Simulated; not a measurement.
Two isomers of C2H7B2F: A = `BC(B)CF`, B = `BC(F)BC`.

Gas-phase electronic energies from the program, PBE0-D4/def2-TZVP geometries. CCSD(T)/CBS adds triple-zeta CCSD(T) − MP2 to the extrapolated MP2 energy (def2 sets, frozen cores). Functionals use def2-TZVPP. B3LYP here is the variant with VWN-RPA as its local correlation; programs differ in this. Each species was taken in one conformer, which may not be the lowest.

**Question.** Which isomer does CCSD(T)/CBS put lower? Give the gap. (An estimate is asked.)

**Answer.** Computed: B, by 33.3 kJ/mol.

**Question.** Give E(B) − E(A) in kJ/mol with B3LYP-D4, PBE0-D4, PBE-D4, ωB97M-V, CCSD/def2-TZVPP, r2SCAN-D4, HF/def2-TZVPP. (Best estimate.)

**Answer.** Computed: B3LYP-D4 -41.0, PBE0-D4 -40.4, PBE-D4 -44.6, ωB97M-V -38.8, CCSD/def2-TZVPP -31.8, r2SCAN-D4 -43.5, HF/def2-TZVPP -29.3. None reverses the order clearly.

Largest T1 diagnostic: 0.012.

From PBE to PBE0 (25 % exact exchange), in def2-TZVPP and without D4, E(B) − E(A) moves by +4.3 kJ/mol.

Wall-clock times of runs on species here (12 atoms): PBE0-D4/def2-TZVPP single point (2 runs), 2.2 to 2.9 s each; CCSD(T)/def2-TZVPP single point (2 runs), 2.3 to 2.9 min each. They ran on 4 threads of Arm Neoverse V1 or Arm Neoverse V2. The hosts were shared, and the program was a development build.
